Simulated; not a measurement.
The numbers below are computed, except where a source is named.
Q: All-electron atom: U+ in [Rn] 5f3 7s2 (the NIST ground configuration). Level of theory: Dirac Kohn-Sham, Wu-Cohen GGA, spin-unpolarised, spherical densities, point nucleus; open shells are shared between the two j in proportion to 2j + 1 (a radial shooting solver on a logarithmic mesh with Libxc functionals). Some entries of the table are withheld. Estimate them.

orbital     occ.  eigenvalue (eV)  <r> (bohr)  r(max) (bohr)
1s1/2          2        -115833.7     0.01364       0.008111
2s1/2          2        -21637.75     0.05649        0.04852
2p1/2          2              (1)     0.04576        0.03463
2p3/2          4              (2)     0.05599        0.04357
3s1/2          2        -5466.892      0.1471         0.1370
3p1/2          2        -5114.832      0.1382         0.1268
3p3/2          4        -4232.332      0.1567         0.1446
3d3/2          4        -3676.336         (3)            (4)
3d5/2          6        -3497.405         (5)            (6)
4s1/2          2        -1398.111      0.3199         0.3049
4p1/2          2        -1239.684      0.3183         0.3009
4p3/2          4        -1009.587      0.3549         0.3354
4d3/2          4              (7)      0.3517         0.3232
4d5/2          6              (8)      0.3626         0.3331
4f5/2          6        -384.5139      0.3521         0.2834
4f7/2          8        -373.5007      0.3575         0.2877
5s1/2          2        -316.1833      0.6675         0.6340
5p1/2          2        -254.7650      0.6948            (9)
5p3/2          4        -200.3000      0.7741           (10)
5d3/2          4        -110.6358      0.8683           (11)
5d5/2          6        -102.5730      0.8966           (12)
6s1/2          2         -55.0612       1.472          1.351
6p1/2          2         -37.3009       1.644          1.474
6p3/2          4         -28.3083       1.877          1.667
5f5/2    1.28571         -11.0213       1.444          1.053
5f7/2    1.71429         -10.1745       1.488          1.075
7s1/2          2          -9.9715       3.670          3.298
6d3/2          0          -9.1390       2.804          2.265
6d5/2          0          -8.5115       2.933          2.368
7p1/2          0          -6.5170       4.431          3.923
7p3/2          0          -5.4532       4.991          4.398

A: 
(1) 2p1/2 eigenvalue (eV): -20861.27
(2) 2p3/2 eigenvalue (eV): -17031.18
(3) 3d3/2 <r> (bohr): 0.1351
(4) 3d3/2 r(max) (bohr): 0.1112
(5) 3d5/2 <r> (bohr): 0.1405
(6) 3d5/2 r(max) (bohr): 0.1159
(7) 4d3/2 eigenvalue (eV): -757.7369
(8) 4d5/2 eigenvalue (eV): -715.4533
(9) 5p1/2 r(max) (bohr): 0.6526
(10) 5p3/2 r(max) (bohr): 0.7246
(11) 5d3/2 r(max) (bohr): 0.7840
(12) 5d5/2 r(max) (bohr): 0.8077

Timing: the run behind this took 0.34 s of wall time on one thread of Arm Neoverse N1. The host was shared with other jobs.
